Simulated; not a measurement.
The numbers below are computed, except where a source is named.
All-electron atom: Cm+ in [Rn] 5f7 7s2. Code: a radial shooting solver on a logarithmic mesh with Libxc functionals. Model: Dirac Kohn-Sham, LDA (Slater exchange, Perdew-Wang correlation), spin-unpolarised, spherical densities, finite nucleus; open shells are shared between the two j in proportion to 2j + 1; Fermi nuclear charge, rms radius 5.8153 fm.

Normalised radial functions P(r) = r R(r) (large component), r in bohr:

| r | 5d5/2 | 6p3/2 | 5f7/2 |
|---|---|---|---|
| 0.0007171 | 0.0000 | 0.0008 | 0.0000 |
| 0.0009876 | 0.0000 | 0.0014 | 0.0000 |
| 0.001349 | 0.0000 | 0.0025 | 0.0000 |
| 0.001858 | 0.0001 | 0.0044 | 0.0000 |
| 0.002538 | 0.0003 | 0.0076 | 0.0000 |
| 0.003496 | 0.0007 | 0.0131 | 0.0000 |
| 0.004775 | 0.0016 | 0.0221 | 0.0000 |
| 0.006576 | 0.0038 | 0.0367 | 0.0000 |
| 0.008984 | 0.0086 | 0.0583 | 0.0001 |
| 0.01237 | 0.0198 | 0.0889 | 0.0003 |
| 0.0169 | 0.0427 | 0.1249 | 0.0010 |
| 0.02328 | 0.0890 | 0.1582 | 0.0030 |
| 0.0318 | 0.1696 | 0.1656 | 0.0085 |
| 0.04344 | 0.2924 | 0.1182 | 0.0228 |
| 0.05983 | 0.4397 | -0.0062 | 0.0574 |
| 0.08174 | 0.5197 | -0.1621 | 0.1269 |
| 0.1126 | 0.3852 | -0.2263 | 0.2482 |
| 0.1538 | -0.0449 | -0.0664 | 0.3969 |
| 0.2118 | -0.5846 | 0.2329 | 0.4926 |
| 0.2893 | -0.6913 | 0.2922 | 0.3942 |
| 0.3984 | -0.0434 | -0.0863 | 0.0208 |
| 0.5443 | 0.8882 | -0.4584 | -0.4915 |
| 0.7496 | 1.2961 | -0.2371 | -0.8850 |
| 1.024 | 0.9601 | 0.4287 | -0.9498 |
| 1.41 | 0.4127 | 0.8750 | -0.7482 |
| 1.927 | 0.1057 | 0.7791 | -0.4689 |
| 2.632 | 0.0144 | 0.4211 | -0.2377 |
| 3.625 | 0.0008 | 0.1351 | -0.0929 |
| 4.952 | 0.0000 | 0.0247 | -0.0270 |
| 6.819 | 0.0000 | 0.0019 | -0.0047 |
| 9.316 | 0.0000 | 0.0001 | -0.0004 |

5d5/2: eigenvalue -123.86 eV, 2 radial nodes at r = 0.150, 0.404 bohr, <r> = 0.817 bohr, 90 % of the charge inside 1.19 bohr. 6p3/2: eigenvalue -31.028 eV, 4 radial nodes at r = 0.0591, 0.165, 0.377, 0.845 bohr, <r> = 1.75 bohr, 90 % of the charge inside 2.52 bohr. 5f7/2: eigenvalue -13.980 eV, 1 radial node at r = 0.404 bohr, <r> = 1.24 bohr, 90 % of the charge inside 2.00 bohr.

Timing: the run behind this took 0.25 s (wall time) on one thread (processor not recorded).
